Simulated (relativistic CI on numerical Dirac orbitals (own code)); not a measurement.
Level scheme of Rn XLVIII

These numbers are calculated, not measured: Dirac-Coulomb-Breit CI, separate exchange-only KLI orbitals for each configuration, model QED (radiative potential, 1s self-energy scaled to tabulated hydrogen-like ionisation energies), unscaled Slater integrals (own radial code, finite nucleus).

CI space (outside the closed core [Ar] 3d10): 4s²4p⁶4d³, 4s²4p⁶4d²4f, 4s²4p⁵4d⁴, 4s²4p⁵4d³4f, 4s4p⁶4d⁴, 4s4p⁶4d³4f, 4s²4p⁶4d²5s, 4s²4p⁶4d4f5s, 4s²4p⁶4d²5p, 4s²4p⁶4d²5d, 4s²4p⁵4d³5s, 4p⁶4d⁴4f, 4s²4p⁶4d²5f, 4s²4p⁵4d³5p, 4s4p⁶4d²4f5s, 4s²4p⁶4d5s5p, 4s²4p⁶4d²5g, 4s4p⁶4d³5s, 4s²4p⁶4d²6s, 4s²4p⁶4d²6p, 4s²4p⁶4d²6f, 4s²4p⁶4d²7p, 4s²4p⁶4d4f², 4s²4p⁶4f³, 4s²4p⁵4d4f³, 4s4p⁶4d4f³, 4s²4p⁶4f²5s, 4s²4p⁶4d5s², 4s²4p⁶4f5s², 4s²4p⁵4d4f5s², 4s4p⁶4d4f5s², 4s²4p⁶4d5p², 4s²4p⁶4f5p², 4s²4p⁵4d4f5p², 4s4p⁶4d4f5p², 4s²4p⁶5s5p². Double excitations out of closed p, d and f shells are left out; levels of such configurations are missing from the list, as are those of other unlisted configurations, and high levels can miss mixing partners. These lack a partner that the ground configuration has and come out too high: 4s²4p⁶4d²5p, 4s²4p⁶4d²5d, 4s²4p⁵4d³5s, 4s²4p⁶4d²5f, 4s²4p⁵4d³5p.

The lowest level is 4s²4p⁶4d³ ⁴F3/2, with 43 % of that term; Hund's rules for 4s²4p⁶4d³ give ⁴F with J = 3/2, in agreement.

| No. | Configuration | Term | J | E (cm⁻¹) | % | Next component (%) | Landé g | Lifetime (s) |
| --- | --- | --- | --- | --- | --- | --- | --- | --- |
| 1 | 4s²4p⁶4d³ | ⁴F | 3/2 | 0 | 43 | 40 ²D | 0.731 |  |
| 2 | 4s²4p⁶4d³ | ⁴F | 5/2 | 296033 | 80 | 17 ²D | 1.057 | 1.68e-06 |
| 3 | 4s²4p⁶4d³ | ⁴P | 3/2 | 319286 | 38 | 32 ⁴F | 1.172 | 2.12e-06 |
| 4 | 4s²4p⁶4d³ | ²H | 9/2 | 338792 | 47 | 41 ²G | 1.033 |  |
| 5 | 4s²4p⁶4d³ | ²G | 7/2 | 338893 | 49 | 30 ⁴F | 1.038 | 7.89e-04 |
| 6 | 4s²4p⁶4d³ | ⁴P | 1/2 | 341862 | 57 | 42 ²P | 1.811 | 5.64e-06 |
| 7 | 4s²4p⁶4d³ | ²D | 5/2 | 436102 | 45 | 30 ⁴P | 1.232 | 1.72e-05 |
| 8 | 4s²4p⁶4d³ | ⁴F | 7/2 | 629435 | 68 | 29 ²G | 1.128 | 9.35e-07 |
| 9 | 4s²4p⁶4d³ | ⁴F | 9/2 | 649896 | 49 | 40 ²H | 1.134 | 1.60e-06 |
| 10 | 4s²4p⁶4d³ | ⁴P | 3/2 | 668219 | 40 | 37 ²D | 1.111 | 8.16e-07 |
| 11 | 4s²4p⁶4d³ | ²P | 1/2 | 680767 | 57 | 42 ⁴P | 1.514 | 1.23e-06 |
| 12 | 4s²4p⁶4d³ | ⁴P | 5/2 | 682900 | 43 | 34 ²D | 1.309 | 1.50e-06 |
| 13 | 4s²4p⁶4d³ | ²H | 11/2 | 688605 | 99 | 1 4s²4p⁵4d³4f ²H | 1.085 | 4.03e-06 |
| 14 | 4s²4p⁶4d³ | ²D | 5/2 | 721309 | 43 | 42 ²F | 1.086 | 2.52e-06 |
| 15 | 4s²4p⁶4d³ | ²F | 7/2 | 723195 | 77 | 21 ²G | 1.085 | 3.15e-06 |
| 16 | 4s²4p⁶4d³ | ²D | 3/2 | 808262 | 81 | 14 ²P | 0.869 | 1.58e-06 |
| 17 | 4s²4p⁶4d³ | ²G | 9/2 | 983024 | 49 | 39 ⁴F | 1.168 | 8.00e-07 |
| 18 | 4s²4p⁶4d³ | ²P | 3/2 | 1036815 | 43 | 40 ²D | 1.150 | 7.58e-07 |
| 19 | 4s²4p⁶4d³ | ²D | 5/2 | 1081722 | 59 | 21 ²F | 1.171 | 6.33e-07 |
| 20 | 4s²4p⁵4d⁴ | ⁴P° | 3/2 | 1676620 | 21 | 19 ⁴D° | 1.438 | 1.06e-10 |
| 21 | 4s²4p⁵4d⁴ | ⁶D° | 5/2 | 1938586 | 27 | 25 ⁴D° | 1.491 | 9.75e-11 |
| 22 | 4s²4p⁵4d⁴ | ⁴P° | 1/2 | 1977326 | 28 | 23 ⁶D° | 1.781 | 4.78e-11 |
| 23 | 4s²4p⁵4d⁴ | ⁴D° | 7/2 | 1981203 | 23 | 20 ²F° | 1.276 | 9.84e-11 |
| 24 | 4s²4p⁵4d⁴ | ⁴F° | 9/2 | 1985737 | 29 | 21 ⁴G° | 1.212 | 1.24e-10 |
| 25 | 4s²4p⁵4d⁴ | ²D° | 3/2 | 1986566 | 26 | 23 ⁴F° | 1.286 | 1.09e-10 |
| 26 | 4s²4p⁵4d⁴ | ⁴G° | 11/2 | 2011865 | 32 | 27 ²H° | 1.155 | 1.93e-10 |
| 27 | 4s²4p⁵4d⁴ | ²G° | 7/2 | 2017007 | 23 | 20 ²F° | 1.082 | 8.32e-11 |
| 28 | 4s²4p⁵4d⁴ | ⁴F° | 5/2 | 2039233 | 24 | 21 ²F° | 1.042 | 5.55e-11 |
| 29 | 4s²4p⁵4d⁴ | ⁴D° | 3/2 | 2052843 | 23 | 18 ⁴P° | 1.426 | 8.91e-11 |
| 30 | 4s²4p⁵4d⁴ | ⁴D° | 5/2 | 2070302 | 24 | 17 ⁴F° | 1.229 | 3.75e-11 |

Energies count from the lowest computed level; ° marks odd parity; lifetimes are radiative, by E1, M1, E2, M2, E3 decay to levels of this space only; some are left blank where a channel outside the calculation adds to the decay or the decay crosses a small, uncertain gap.

The mean weight of the leading LS term, summed over parents, in these 30 levels is 45 %, and that of the leading jj configuration (from the same eigenvectors) 97 %, so jj coupling describes them better and the LS labels are nominal.

At this charge energies of transitions that change n are usually good to better than 1 %, and those within a shell (Δn = 0) to a few per cent.

LS names give the leading component of a level, which can be under half, so a name can repeat, a term be missing and a line seem to break the LS rules.

The calculation behind this took 15 s on one thread of Arm Neoverse V1. The host was shared, so the time is rough.
